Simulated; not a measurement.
Species: Ra VII. Configuration: [Hg] 6p2. All-electron calculation, non-relativistic Kohn-Sham, TPSS, spin-polarised, spherical densities, point nucleus; open shells are filled with parallel spins first (spin-orbit coupling, left out, can overturn this in heavy ions); meta-GGA in the generalised Kohn-Sham scheme; relativity is left out, which matters for an element this heavy. Program: a radial shooting solver on a logarithmic mesh with Libxc functionals.

Unscreened Slater integrals over Kohn-Sham orbitals (cm^-1). They are taken over the spin-up orbitals. Empty in this configuration: 5f.

| integral | value |
|---|---|
| F0(6p,6p) | 104020 |
| F2(6p,6p) | 57941 |
| F0(6p,6s) | 108090 |
| G1(6p,6s) | 75123 |
| F0(6p,5d) | 125350 |
| F2(6p,5d) | 43029 |
| G1(6p,5d) | 12372 |
| G3(6p,5d) | 12258 |
| F0(6p,5p) | 127660 |
| F2(6p,5p) | 38490 |
| G0(6p,5p) | 6896.3 |
| G2(6p,5p) | 9624.7 |
| F0(6p,5f) | 115080 |
| F2(6p,5f) | 53905 |
| G2(6p,5f) | 35916 |
| G4(6p,5f) | 27117 |
| F0(6s,6s) | 112930 |
| F0(6s,5d) | 134180 |
| G2(6s,5d) | 16959 |
| F0(6s,5p) | 136920 |
| G1(6s,5p) | 10686 |
| F0(6s,5f) | 121670 |
| G3(6s,5f) | 36541 |
| F0(5d,5d) | 202100 |
| F2(5d,5d) | 107630 |
| F4(5d,5d) | 73227 |
| F0(5d,5p) | 214090 |
| F2(5d,5p) | 113570 |
| G1(5d,5p) | 143630 |
| G3(5d,5p) | 90687 |
| F0(5d,5f) | 160470 |
| F2(5d,5f) | 75865 |
| F4(5d,5f) | 48452 |
| G1(5d,5f) | 88918 |
| G3(5d,5f) | 54789 |
| G5(5d,5f) | 38993 |
| F0(5p,5p) | 228940 |
| F2(5p,5p) | 124260 |
| F0(5p,5f) | 165920 |
| F2(5p,5f) | 73106 |
| G2(5p,5f) | 59008 |
| G4(5p,5f) | 40069 |
| F0(5f,5f) | 137650 |
| F2(5f,5f) | 70098 |
| F4(5f,5f) | 45935 |
| F6(5f,5f) | 33730 |

Derived for the open shells (J is the average intra-shell exchange parameter used in DFT+U). 6p: J = F2/5 = 11590 cm^-1.

Cost: the calculation behind this took 0.26 s on one thread (processor not recorded).
